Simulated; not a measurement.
All-electron atom: Bk37+ in [Kr] 4d10 4f14. All-electron calculation, non-relativistic Kohn-Sham, LB94 model potential, spin-polarised, spherical densities, point nucleus; relativity is left out, which matters for an element this heavy. Program: a radial shooting solver on a logarithmic mesh with Libxc functionals.

Unscreened Slater integrals over Kohn-Sham orbitals (eV). They are taken over the spin-up orbitals. Empty in this configuration: 5s.

integral    value
F0(4f,4f)  80.799
F2(4f,4f)  42.521
F4(4f,4f)  27.668
F6(4f,4f)  20.215
F0(4f,4d)  76.966
F2(4f,4d)  38.288
F4(4f,4d)  24.789
G1(4f,4d)  39.987
G3(4f,4d)  27.243
G5(4f,4d)  19.905
F0(4f,4p)  75.790
F2(4f,4p)  37.760
G2(4f,4p)  29.337
G4(4f,4p)  21.543
F0(4f,4s)  75.474
G3(4f,4s)  24.271
F0(4f,5s)  48.966
G3(4f,5s)  4.4938
F0(4d,4d)  74.792
F2(4d,4d)  38.358
F4(4d,4d)  26.014
F0(4d,4p)  73.741
F2(4d,4p)  38.015
G1(4d,4p)  46.600
G3(4d,4p)  29.957
F0(4d,4s)  73.426
G2(4d,4s)  35.585
F0(4d,5s)  48.371
G2(4d,5s)  4.9120
F0(4p,4p)  72.949
F2(4p,4p)  38.355
F0(4p,4s)  72.657
G1(4p,4s)  49.256
F0(4p,5s)  48.134
G1(4p,5s)  4.7599
F0(4s,4s)  72.410
F0(4s,5s)  48.052
G0(4s,5s)  3.4709
F0(5s,5s)  40.037

Run time: the run behind this took 0.24 s (wall time) on one thread (processor not recorded).
